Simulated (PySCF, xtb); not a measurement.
Al(Me)2(SMe) (C₃H₉AlS), SMILES C[S][Al]([CH3])[CH3].

GFN2-xTB in xtb at its own geometry gives an orbital gap of 3.79 eV and a dipole moment of 3.12 D.

The structure is a stationary point at PBE-D3(BJ)/def2-SVP. The structure was generated by enumeration; whether it is a known compound was not checked. One conformer was computed; it need not be the lowest.

What does PySCF with B3LYP/def2-TZVP give? (Estimate from the structure and the level; the computed values follow.)

gap 6.02 eV (levels -6.61 and -0.59 eV), dipole 1.64 D.
